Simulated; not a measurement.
All-electron atom: the nickel ion Ni6+ in [Ar] 3d4 (the NIST ground configuration).

Method: non-relativistic Kohn-Sham, r2SCAN, spin-unpolarised, spherical densities, point nucleus; meta-GGA in the generalised Kohn-Sham scheme; computed with a radial shooting solver on a logarithmic mesh with Libxc functionals.

Energy parts (eV):
| part | energy |
|---|---|
| total | -40731.423 |
| kinetic | 40706.328 |
| electron-nucleus | -94571.889 |
| Hartree | 14744.032 |
| exchange-correlation | -1609.895 |

Orbitals (lengths in bohr, moments of r in powers of bohr; <r^-3> diverges for s and p1/2):
| orbital | occ. | eigenvalue (eV) | <1/r> | <r^-3> |
|---|---|---|---|---|
| 1s | 2 | -8269.800 | 27.51 | - |
| 2s | 2 | -1096.784 | 5.969 | - |
| 2p | 6 | -971.4723 | 5.911 | 598.0 |
| 3s | 2 | -224.9705 | 1.968 | - |
| 3p | 6 | -185.1311 | 1.864 | 85.12 |
| 3d | 4 | -118.5934 | 1.648 | 10.08 |
| 4s | 0 | -73.7892 | 0.7767 | - |
| 4p | 0 | -62.8104 | 0.7097 | 15.65 |

The highest occupied level is 3d at -118.59 eV. Summed over all electrons, <r^2> = 8.176 bohr^2, which gives a Langevin (diamagnetic) susceptibility term of -6.48 x 10^-6 cm^3/mol. The electron density at the nucleus is 1.495e+04 e/bohr^3. Virial ratio -V/T = 2.00062. The density falls to 0.001 e/bohr^3 at r = 2.14 bohr.

Timing: the run behind this needed 0.08 s of wall time on one thread (processor not recorded).
